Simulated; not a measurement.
Reactions of C2H6GeOS (`C[O][Ge][S]C`).

Program: an electronic-structure code. Geometries: PBE0-D4/def2-TZVP. ΔE: electronic, gas phase. CBS: MP2 limit from def2 TZ/QZ plus the TZ coupled-cluster correction, frozen cores. DFT in def2-TZVPP. Elements past krypton have def2 core potentials. For Ge, Sn outer-core shells are correlated without core-valence functions, which leaves a few kJ/mol of doubt a bond. Scalar relativity is left out up to krypton. Each species was taken in one conformer, which may not be the lowest. Close contacts that the SMILES don't draw, and that count in the energies: S···Al 2.50 Å in `[CH3][AlH][CH2]S`.

```json
{"reaction": "`C[O][Ge][S]C` + `COC=O` → `C[S][GeH]` + `COC(=O)OC`", "PBE0-D4 (kJ/mol)": "56", "MP2/CBS(def2) (kJ/mol)": "76"}
{"reaction": "`C[O][Ge][S]C` + `[CH3][AlH][CH2]S` → `C[S][Ge][SH]` + `CO[CH2][AlH][CH3]`", "PBE0-D4 (kJ/mol)": "46", "MP2/CBS(def2) (kJ/mol)": "57"}
{"reaction": "`C[O][Ge][S]C` + `CO[Si](F)(Cl)Cl` → `C[O][Ge][O]C` + `CS[Si](F)(Cl)Cl`", "PBE0-D4 (kJ/mol)": "53", "MP2/CBS(def2) (kJ/mol)": "51"}
{"reaction": "`C[O][Ge][S]C` + `CCCN` → `CCCNC` + `C[S][Ge][OH]`", "PBE0-D4 (kJ/mol)": "-28", "MP2/CBS(def2) (kJ/mol)": "-32"}
{"reaction": "`C[O][Ge][S]C` + `FC1BN1` → `CN1BC1F` + `C[O][Ge][SH]`", "PBE0-D4 (kJ/mol)": "0", "MP2/CBS(def2) (kJ/mol)": "4"}
{"reaction": "`C[O][Ge][S]C` + `CSC=O` → `CCSC=O` + `C[O][Ge][SH]`", "PBE0-D4 (kJ/mol)": "-13", "MP2/CBS(def2) (kJ/mol)": "-13"}
{"reaction": "`C[O][Ge][S]C` + `[OH][SnH3]` → `C[O][SnH3]` + `C[S][Ge][OH]`", "PBE0-D4 (kJ/mol)": "1", "MP2/CBS(def2) (kJ/mol)": "-1"}
{"reaction": "`C[O][Ge][S]C` + `F[CH2][AlH2]` → `C[S][Ge][F]` + `CO[CH2][AlH2]`", "PBE0-D4 (kJ/mol)": "-49", "MP2/CBS(def2) (kJ/mol)": "-48"}
```

Task: Give the CCSD(T)/CBS values in the same order. (Estimate.)

Result: The calculation gave: 67, 52, 54, -28, 1, -14, -1, -47 kJ/mol.

Largest T1 diagnostic: 0.016, for `CSC=O`.

Wall times of runs on species here (6 to 16 atoms): PBE0-D4/def2-TZVPP single point (23 runs), 0.8 to 9.6 s each; PBE0-D4/def2-TZVP vibrational analysis (21 runs), 21 s to 9.2 min each. They ran on 2 to 4 threads of various AMD EPYC, Arm Neoverse and Intel Xeon processors (where recorded). Some hosts were shared with other jobs. The program was a development build.
